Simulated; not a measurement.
`FC1C(F)(F)C1(F)F` + H₂ → `F[C@H]1[C@H](F)C1(F)F` + H–F at 500 K and 1 bar (hydrogenolysis of a C–F bond).

Program: an electronic-structure code. Geometries: PBE0-D4/def2-TZVP. ΔE: electronic, gas phase. CBS: MP2 limit from def2 TZ/QZ plus the TZ coupled-cluster correction, frozen cores. This one scheme is used for every species.

| species | CCSD(T)/CBS energy (Eh) | H − E (kJ/mol) | S (J/(mol·K)) |
| --- | --- | --- | --- |
| `FC1C(F)(F)C1(F)F` | -613.61980 | 157.6 | 411.2 |
| H₂ | -1.17544 | 41.0 | 145.5 |
| `F[C@H]1[C@H](F)C1(F)F` | -514.44138 | 174.2 | 383.3 |
| H–F | -100.39570 | 39.4 | 188.7 |

H − E and S are ideal-gas, rigid-rotor, harmonic terms from PBE0-D4/def2-TZVP, for one conformer and one mirror image of each species. For small species the MP2-based limit differs from directly extrapolated CCSD(T) by up to some mEh (0.8 for H₂); such offsets cancel only in part. 1 Eh = 2625.50 kJ/mol, R = 8.31446 J/(mol·K).

By hand: ΔE, ΔH, ΔS and ΔG.

ΔE = (-514.44138) + (-100.39570) − (-613.61980) − (-1.17544) = -0.04184 Eh = -109.9 kJ/mol. Δ(H − E) = 174.2 + 39.4 − 157.6 − 41.0 = 15.0, so ΔH = -94.9 kJ/mol. ΔS = 383.3 + 188.7 − 411.2 − 145.5 = 15.3 J/(mol·K). ΔG = -94.9 − 500 × (15.3)/1000 = -102.6 kJ/mol.

By hand: the equilibrium constant, and the temperature at which ΔG would vanish if ΔH and ΔS stayed fixed.

log₁₀ K = −ΔG/(RT ln 10) = 10.7. ΔH and −TΔS have one sign here, so there is no such temperature.

ΔH outweighs TΔS. A doubt of 5 kJ/mol in ΔE shifts log₁₀ K by 0.5 here. Other conformers and mirror images would add mixing entropy, several J/(mol·K) or more a flexible species. These are equilibria of isolated gas molecules and say nothing of rates. Largest T1 diagnostic: 0.012 (customary marks: 0.02 for closed shells, 0.045 for open ones).

Wall times of runs on species here (2 to 9 atoms): PBE0-D4/def2-TZVP relaxation (4 runs), 0.15 to 28 s each; PBE0-D4/def2-TZVP vibrational analysis (4 runs), 0.15 s to 3.2 min each. They ran on 2 to 4 threads of Arm Neoverse V1 (where recorded). Some hosts were shared with other jobs. The program was a development build.
